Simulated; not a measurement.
Values are calculated unless marked as measured or tabulated.
Ga2+, configuration [Ar] 3d10 4s1 (the NIST ground configuration).

Level of theory: scalar-relativistic Kohn-Sham, HCTH/407, spin-polarised, spherical densities, finite nucleus; open shells are filled with parallel spins first; Fermi nuclear charge, rms radius 3.9973 fm (a radial shooting solver on a logarithmic mesh with Libxc functionals).

Energy parts (eV):
| part | energy |
|---|---|
| total | -52905.270 |
| kinetic | 53796.581 |
| electron-nucleus | -126917.328 |
| Hartree | 22295.422 |
| exchange-correlation | -2079.946 |

Orbitals (lengths in bohr, moments of r in powers of bohr):
| orbital | occ. | eigenvalue (eV) | <r> |
|---|---|---|---|
| 1s up | 1 | -10245.50 | 0.04863 |
| 1s down | 1 | -10245.42 | 0.04863 |
| 2s up | 1 | -1284.500 | 0.2178 |
| 2s down | 1 | -1284.474 | 0.2178 |
| 2p up | 3 | -1122.127 | 0.1906 |
| 2p down | 3 | -1122.091 | 0.1906 |
| 3s up | 1 | -169.4478 | 0.6515 |
| 3s down | 1 | -169.4022 | 0.6512 |
| 3p up | 3 | -120.2843 | 0.6781 |
| 3p down | 3 | -120.2103 | 0.6770 |
| 3d up | 5 | -40.3432 | 0.7942 |
| 3d down | 5 | -40.1094 | 0.7904 |
| 4s up | 1 | -26.6121 | 2.051 |

The highest occupied level is 4s up at -26.612 eV. The density falls to 0.001 e/bohr^3 at r = 3.26 bohr. Spin moment in Bohr magnetons: 1. For comparison, the ionisation energy in NIST's Atomic Spectra Database is 30.726 eV (measured). In exact Kohn-Sham theory the highest level is minus the ionisation energy, but local and semilocal functionals leave it too shallow, through self-interaction and a potential that decays too fast; potentials with the right tail come closer. The spin density at the nucleus is 17.87 e/bohr^3 (1s 0.12, 2s 0.08, 3s -0.05, 4s 17.71).

Empty levels of this run are not shown, since the potential may be unsettled where no density lies.

Cost: the calculation behind this needed 0.35 s (wall time) on one thread (processor not recorded).
